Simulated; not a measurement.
A set of 12 reactions (redistribution), with CCSD(T)/CBS values in kJ/mol:

| reaction | ΔE |
| --- | --- |
| `CC1=CC(C(F)(F)F)=[O+][Ti-]([F])([F])([Cl])[O]1` + `[Cl][Ti]([Cl])([Cl])[I]` → `[F][Ti]([F])([Cl])[I]` + `CC1=CC(C(F)(F)F)=[O+][Ti-]([Cl])([Cl])([Cl])[O]1` | 21.9 |
| `[Br][Al]1[CH2][CH2]1` + `FC[SiH2]CI` → `I[CH2][Al]1[CH2][CH2]1` + `FC[SiH2]Br` | 48.8 |
| `C[O][Ge][SH]` + `CSB(N)F` → `C[S][Ge][SH]` + `COB(N)F` | -84.9 |
| `C=N[SiH](C)Cl` + `BC[SiH2]S` → `B[SiH](C)N=C` + `S[SiH2]CCl` | 237.9 |
| `[BH2][SnH2][C]#C` + `OC[SiH2]CCl` → `[BH2][SnH2][CH2]Cl` + `C#C[SiH2]CO` | -16.1 |
| `B[SiH](C)CC` + `[F][GeH]1[CH2][O]1` → `[BH2][GeH]1[CH2][O]1` + `CC[SiH](C)F` | -139.2 |
| `CBBC` + `CN(C)[SiH2]O` → `CBN(C)C` + `CB[SiH2]O` | -71.2 |
| `[SH][GeH]([SH])[SH]` + `O[SiH3]` → `[SH][GeH2][SH]` + `O[SiH2]S` | -17.2 |
| `CS[SiH2][SiH3]` + `C[SiH]([SiH3])BN` → `CS[SiH2][SiH2]N` + `B[SiH](C)[SiH3]` | 106.6 |
| `B[SiH2]O[SiH2]F` + `C[Si](O)(F)F` → `C[SiH2]O[SiH2]F` + `B[Si](O)(F)F` | 9.8 |
| `[CH3][AlH][BH]O` + `OBF` → `[CH3][AlH2]` + `OBB(O)F` | -15.3 |
| `CN(C)[Si]F` + `[CH3][Ga]([F])[SH]` → `C[Si]F` + `C[N](C)[Ga]([F])[SH]` | 97.6 |

Calculated with an electronic-structure code (gas phase, PBE0-D4/def2-TZVP geometries, no zero-point term in ΔE). CCSD(T)/CBS adds triple-zeta CCSD(T) − MP2 to the extrapolated MP2 energy (def2 sets, frozen cores). This one scheme is used for every species. DFT in def2-TZVPP. B3LYP here is the variant with VWN-RPA as its local correlation; programs differ in this. def2 core potentials past Kr. For Br, Ga, Ge, I, Sn, Ti outer-core shells are correlated without core-valence functions, which leaves a few kJ/mol of doubt a bond. Scalar relativity is left out up to krypton. Each species was taken in one conformer, which may not be the lowest. Close contacts that the SMILES don't draw, and that count in the energies: Al···I 2.87 Å in `I[CH2][Al]1[CH2][CH2]1`; Cl···B 2.10 Å in `[BH2][SnH2][CH2]Cl`.

Task: Give the mean, mean absolute and largest difference (level minus CCSD(T)/CBS, kJ/mol) for: r2SCAN-D4, ωB97M-V, B2PLYP, PBE, PBE0, B3LYP, HF/def2-TZVPP, MP2/def2-TZVPP, CCSD/def2-TZVPP, CCSD(T)/def2-TZVPP, MP2/def2-QZVPP, SCS-MP2/def2-QZVPP, HF/CBS(def2), CCSD/CBS(def2). (Best estimate.)

Result: the program gave:
```json
{"level": "r2SCAN-D4", "mean": "0.0", "mean absolute": "4.1", "largest": "-9.1"}
{"level": "ωB97M-V", "mean": "1.7", "mean absolute": "3.7", "largest": "8.2"}
{"level": "B2PLYP", "mean": "1.9", "mean absolute": "2.5", "largest": "6.4"}
{"level": "PBE", "mean": "-1.3", "mean absolute": "7.1", "largest": "-15.6"}
{"level": "PBE0", "mean": "-0.1", "mean absolute": "4.2", "largest": "10.1"}
{"level": "B3LYP", "mean": "1.1", "mean absolute": "3.8", "largest": "9.7"}
{"level": "HF/def2-TZVPP", "mean": "5.7", "mean absolute": "10.7", "largest": "53.4"}
{"level": "MP2/def2-TZVPP", "mean": "2.7", "mean absolute": "3.4", "largest": "11.3"}
{"level": "CCSD/def2-TZVPP", "mean": "2.2", "mean absolute": "4.0", "largest": "16.1"}
{"level": "CCSD(T)/def2-TZVPP", "mean": "1.5", "mean absolute": "3.2", "largest": "7.6"}
{"level": "MP2/def2-QZVPP", "mean": "1.8", "mean absolute": "3.6", "largest": "12.7"}
{"level": "SCS-MP2/def2-QZVPP", "mean": "2.5", "mean absolute": "3.3", "largest": "7.0"}
{"level": "HF/CBS(def2)", "mean": "5.8", "mean absolute": "10.8", "largest": "53.3"}
{"level": "CCSD/CBS(def2)", "mean": "0.7", "mean absolute": "2.1", "largest": "8.6"}
```

The largest T1 diagnostic in the set is 0.024, for `[Cl][Ti]([Cl])([Cl])[I]` (customary mark 0.02).

CCSD(T)/CBS is a level of theory with its own doubt, and the functionals carry their triple-zeta basis error, so these figures describe this set and don't rank the functionals.

Wall-clock times of runs on species here (5 to 18 atoms): PBE0-D4/def2-TZVPP single point (48 runs), 1 to 7.5 s each on 2 to 11 threads, plus one NVIDIA H100 GPU for 4 of the runs; B97M-V/def2-TZVPP single point (35 runs), 2.8 to 17 s each on 2 to 11 threads, plus one NVIDIA H100 GPU for 2 of the runs; wB97M-V/def2-TZVPP single point (48 runs), 3.9 to 24 s each on 2 to 11 threads, plus one NVIDIA H100 GPU for 4 of the runs; PBE0-D4/def2-TZVP relaxation (48 runs), 4.3 s to 4.4 min each on 2 to 11 threads, plus one NVIDIA H100 GPU for 8 of the runs; CCSD(T)/def2-QZVPP single point (5 runs), 21 s to 6.2 min each on 2 to 4 threads, plus one NVIDIA H100 GPU for 2 of the runs; PBE0-D4/def2-TZVP vibrational analysis (33 runs), 22 s to 4.7 min each on 2 to 4 threads, plus one NVIDIA H100 GPU for one of the runs. They ran on various AMD EPYC, Arm Neoverse and Intel Xeon processors (where recorded). Some hosts and some GPUs were shared, so the times are rough. The program was a development build.
